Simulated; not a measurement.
Molecular dynamics of Cl2FGeH

Input:

```yaml
crystal:
  periodic: [false, false, false]
  atoms:
    - { symbol: Ge, position_ang: [-0.276733, 1.0e-06, 0.362985] }
    - { symbol: H, position_ang: [0.978925, 3.5e-05, 1.435215] }
    - { symbol: F, position_ang: [1.759957, -4.3e-05, 0.278107] }
    - { symbol: Cl, position_ang: [-0.888713, 1.759563, -0.795686] }
    - { symbol: Cl, position_ang: [-0.888637, -1.759557, -0.795723] }
basis:
  gaussian: { orbitals: def2-mTZVP }
hamiltonian:
  xc: blyp
  dispersion: d4
md:
  timestep: 0.5
  n_steps: 200
  ensemble: nve
  temperature: 100.0
  initial_velocities: maxwell_boltzmann
  seed: 2858
```

Launched with:

```bash
$ dft run input.yaml --threads 4 --pin off --max-ram 5120MiB --backend cpu --events-out ev --progress --plain --runs-dir out
```

It starts at the highest image of a converged band, a first-order saddle point between two minima.

Output, in part (step lines, the closing report, with atoms numbered from 0):

```
md step     0: t =     0.00 fs  T =   100.0 K  F+E_penalty+E_count = -84301.01409729 eV  E_kin = 0.038778 eV  conserved = -84300.97531929 eV  (28 SCF iters)
md step     1: t =     0.50 fs  T =   100.1 K  F+E_penalty+E_count = -84301.01415339 eV  E_kin = 0.038834 eV  conserved = -84300.97531907 eV  (24 SCF iters)
md step     2: t =     1.00 fs  T =   100.3 K  F+E_penalty+E_count = -84301.01422139 eV  E_kin = 0.038903 eV  conserved = -84300.97531849 eV  (24 SCF iters)
md step     3: t =     1.50 fs  T =   100.6 K  F+E_penalty+E_count = -84301.01431298 eV  E_kin = 0.038996 eV  conserved = -84300.97531736 eV  (24 SCF iters)
md step     4: t =     2.00 fs  T =   100.9 K  F+E_penalty+E_count = -84301.01444667 eV  E_kin = 0.039131 eV  conserved = -84300.97531578 eV  (25 SCF iters)
md step     5: t =     2.50 fs  T =   101.4 K  F+E_penalty+E_count = -84301.01464780 eV  E_kin = 0.039334 eV  conserved = -84300.97531364 eV  (25 SCF iters)
md step     6: t =     3.00 fs  T =   102.2 K  F+E_penalty+E_count = -84301.01494967 eV  E_kin = 0.039639 eV  conserved = -84300.97531105 eV  (28 SCF iters)
md step     7: t =     3.50 fs  T =   103.4 K  F+E_penalty+E_count = -84301.01539414 eV  E_kin = 0.040086 eV  conserved = -84300.97530785 eV  (28 SCF iters)
[... lines left out ...]
Total energy: -84302.07599341 eV, -3098.0441507584 hartree
Atom 0 at    -0.216389     0.018522     0.333117 Å, force    -4.640595    -0.661922    -0.612038 eV/Å
Atom 1 at    -1.573909    -0.082231     1.350639 Å, force     1.952002     0.211517    -0.068903 eV/Å
Atom 2 at     1.456770    -0.025466     0.137110 Å, force     2.043675     0.056646     0.536116 eV/Å
Atom 3 at    -0.840348     1.853385    -0.719008 Å, force     0.289139    -0.161602     0.019538 eV/Å
Atom 4 at    -0.825562    -1.875360    -0.733240 Å, force     0.355779     0.555361     0.125286 eV/Å
Dipole moment:    -0.069001     0.096011     0.523215 e Å
```

The steps, from the saved trajectory:

| time (fs) | T (K) | potential energy less start (eV) | conserved less start (meV/atom) |
| --- | --- | --- | --- |
| 0 | 100 | 0.000 | 0.00 |
| 3 | 102 | -0.001 | 0.00 |
| 6 | 121 | -0.008 | 0.01 |
| 9 | 207 | -0.041 | 0.02 |
| 12 | 490 | -0.151 | 0.05 |
| 15 | 1189 | -0.422 | 0.06 |
| 18 | 2402 | -0.893 | -0.03 |
| 21 | 3646 | -1.376 | -0.19 |
| 24 | 4213 | -1.596 | -0.20 |
| 27 | 4151 | -1.572 | -0.15 |
| 30 | 3767 | -1.423 | -0.16 |
| 33 | 2986 | -1.120 | -0.20 |
| 36 | 1559 | -0.566 | -0.11 |
| 39 | 241 | -0.054 | 0.17 |
| 42 | 507 | -0.158 | 0.03 |
| 45 | 1742 | -0.637 | -0.08 |
| 48 | 3122 | -1.173 | -0.14 |
| 51 | 4232 | -1.603 | -0.19 |
| 54 | 4723 | -1.794 | -0.23 |
| 57 | 4326 | -1.640 | -0.21 |
| 60 | 3145 | -1.181 | -0.09 |
| 63 | 1803 | -0.660 | 0.02 |
| 66 | 873 | -0.300 | 0.03 |
| 69 | 337 | -0.092 | 0.03 |
| 72 | 135 | -0.013 | 0.03 |
| 75 | 227 | -0.049 | -0.01 |
| 78 | 425 | -0.126 | 0.02 |
| 81 | 921 | -0.318 | 0.06 |
| 84 | 1957 | -0.720 | 0.02 |
| 87 | 3308 | -1.245 | -0.10 |
| 90 | 4253 | -1.612 | -0.24 |
| 93 | 4242 | -1.607 | -0.18 |
| 96 | 3711 | -1.401 | -0.12 |
| 99 | 3083 | -1.157 | -0.14 |

The run went to its last step. The conserved energy stayed within 0.24 meV per atom of its start (net change -0.17 meV per atom), so the integration is sound. The kinetic energy rose, since the run started high on the potential surface and went downhill. A run of 0.1 ps of so small a system gives no equilibrium averages. The orbitals stay closed-shell, which can raise the energy where a bond breaks towards radicals; this wasn't checked here.

Between its relaxed ends the band would form H2–F3 and break Ge1–H2, Ge1–F3. These pairs go: H2–F3 1.40 → 3.27 Å, Ge1–H2 1.65 → 1.70 Å, Ge1–F3 2.04 → 1.69 Å. In the last frame they stand as before the step (other bonds may differ from the relaxed reactants and products). It ends as one piece, Cl2FGeH. Pairs count as bonded within 1.25 times the sum of covalent radii (0.12 Å more for H–H).

Last frame:

```xyz
5
Properties=species:S:1:pos:R:3
Ge -0.216 0.018 0.333
H -1.574 -0.082 1.351
F 1.457 -0.025 0.137
Cl -0.840 1.853 -0.719
Cl -0.826 -1.875 -0.733
```

Time of the run: 2.4 min on 4 threads of Arm Neoverse V2, on a shared host, peak memory 0.15 GiB.
